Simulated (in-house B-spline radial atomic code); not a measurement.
Radial electron density of Ra⁴⁺, [Xe] 4f14 5d10 6s2 6p4. Level of theory: Dirac-Kohn-Sham RPBE, spherical fractional occupations, Fermi nucleus of rms radius 5.7211 fm; calculated with an all-electron radial atomic-structure program (B-spline basis).

Columns: r (bohr), 4πr²n(r) (electrons per bohr), bar.

```
0.000353    4.005 #
0.000439    5.565 #
0.000548    7.726 ##
0.000682    10.61 ###
 0.00085    14.49 ####
 0.00106    19.64 #####
 0.00132    26.31 #######
 0.00164    34.72 #########
 0.00205    45.51 ############
 0.00255    58.27 ###############
 0.00318    73.17 ###################
 0.00396    89.32 #######################
 0.00493    105.5 ############################
 0.00614    119.8 ###############################
 0.00766    129.8 ##################################
 0.00954    133.4 ###################################
  0.0119    130.3 ##################################
  0.0148      123 ################################
  0.0184    117.6 ###############################
   0.023    121.2 ################################
  0.0286    136.7 ####################################
  0.0357    157.7 #########################################
  0.0444    168.4 ############################################
  0.0554      159 ##########################################
   0.069      140 #####################################
  0.0859    136.6 ####################################
   0.107      154 ########################################
   0.133      160 ##########################################
   0.166    130.6 ##################################
   0.207    98.87 ##########################
   0.258    102.9 ###########################
   0.321    113.4 ##############################
     0.4    90.23 ########################
   0.499    53.76 ##############
   0.621    36.92 ##########
   0.774     31.7 ########
   0.964       23 ######
     1.2     13.6 ####
     1.5    8.151 ##
    1.86    5.128 #
    2.32     2.49 #
    2.89   0.7834 
    3.61    0.144 
    4.49  0.01362 
     5.6 0.0005447 
    6.97 6.704e-06
```

On this grid the curve has 4 maxima, near 0.00954, 0.0444, 0.133, 0.321 bohr.

The 6s1/2 radial function P(r) = rR(r), positive near the nucleus, with its small component Q(r) (sign convention: Q ≈ (P' + κP/r)/2c):

```
r (bohr)          P           Q
0.000227    0.01894   -0.006087
0.000353    0.02648   -0.009134
0.000548    0.03653     -0.0131
 0.00085    0.04964    -0.01828
 0.00132    0.06617    -0.02499
 0.00205    0.08549    -0.03336
 0.00318     0.1049    -0.04303
 0.00493     0.1178    -0.05274
 0.00766     0.1116    -0.05953
  0.0119    0.06757      -0.058
  0.0184   -0.02509    -0.04204
  0.0286    -0.1409   -0.009674
  0.0444    -0.1706     0.02506
   0.069    0.00989     0.03175
   0.107     0.2453  -0.0009248
   0.166    0.05426    -0.02393
   0.258    -0.3509    0.001533
     0.4    0.05702     0.01557
   0.621     0.5177   -0.005402
   0.964    -0.2978   -0.008473
     1.5     -0.953    0.002296
    2.32    -0.5096    0.003086
    3.61    -0.0739   0.0005233
     5.6  -0.002009   1.452e-05
```

Timing: the calculation behind this took 2.3 s (wall time) on one thread (processor not recorded).
